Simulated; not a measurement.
All numbers were calculated with an electronic-structure code.

A structure relaxed at PBE0-D4/def2-TZVP, charge 0, multiplicity 1:

```xyz
12

Si   -0.6220    1.9414    1.7655
N    -0.9573    0.3982    1.0485
C    -0.3075   -0.4689    0.5180
C     0.3397   -1.4195   -0.1042
Ge    0.5707   -1.3471   -2.0178
H     0.8252    2.2790    1.7082
H    -1.4085    2.9533    1.0228
H    -1.0738    1.8823    3.1750
H     0.7374   -2.2449    0.4738
H    -0.0972   -2.5628   -2.6848
H    -0.0749   -0.0516   -2.5311
H     2.0682   -1.3592   -2.3739
```

(1) Give its formula and SMILES.

(2) Summarise the bond lengths by kind.

Answers

(1) C2H7GeNSi, `[SiH3]N=C=[CH][GeH3]`.

(2) 1 × N–Si 1.734 Å; 3 × H–Si 1.481 to 1.487 Å; 1 × C–N 1.206 Å; 1 × C–C 1.308 Å; 1 × C–Ge 1.929 Å; 1 × C–H 1.083 Å; 3 × Ge–H 1.536 to 1.539 Å.

Wall-clock time of a run on this molecule (12 atoms): PBE0-D4/def2-TZVP relaxation, 65 s. It ran on 4 threads of Arm Neoverse V1. The host was shared, so the time is rough. The program was a development build.
